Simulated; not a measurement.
Consider the formal exchange of groups at the Si–O bond: `C[Si](C)(O)Cl` + `C#C` → `C#C[Si](C)(C)Cl` + H₂O.

Gas-phase electronic energies from the program, PBE0-D4/def2-TZVP geometries. CBS: MP2 limit from def2 TZ/QZ plus the TZ coupled-cluster correction, frozen cores. This one scheme is used for every species. DFT in def2-TZVPP. One conformer a species, not always the lowest.

(1) Is it downhill or uphill in electronic energy at CCSD(T)/CBS, and by how much? (Best estimate.)

(2) What do these levels give: B2PLYP, HF/def2-TZVPP, MP2/def2-TZVPP, SCS-MP2/def2-TZVPP, SCS-MP2/def2-QZVPP, MP2/CBS(def2)? (Best estimate.)

Largest T1 diagnostic among the species: 0.013.

Results:

(1) Computed: Uphill: ΔE = +63.7 kJ/mol.

(2) The program gave: B2PLYP 69.2, HF/def2-TZVPP 80.1, MP2/def2-TZVPP 61.1, SCS-MP2/def2-TZVPP 64.1, SCS-MP2/def2-QZVPP 63.6, MP2/CBS(def2) 59.8 kJ/mol.

The D4 term adds −4.6 kJ/mol with B3LYP and −2.9 kJ/mol with PBE0; it sums over pairs of atoms, weighted by their polarisabilities, and B3LYP, whose exchange is more repulsive, gets the larger term. In def2-TZVPP, CCSD(T) changes the Hartree–Fock value by −15.2 kJ/mol (the triples alone add −2.9 kJ/mol) and MP2 changes it by −19.0 kJ/mol.

B3LYP here is the variant with VWN-RPA as its local correlation; programs differ in this.

Wall-clock times of runs on species here: MP2/def2-QZVPP single point (2 runs), 3.7 to 20 s each. They ran on 2 to 4 threads of AMD EPYC 7R13 or Arm Neoverse V2, plus one NVIDIA H100 GPU for one of the runs. Shared hosts and GPUs; development build.
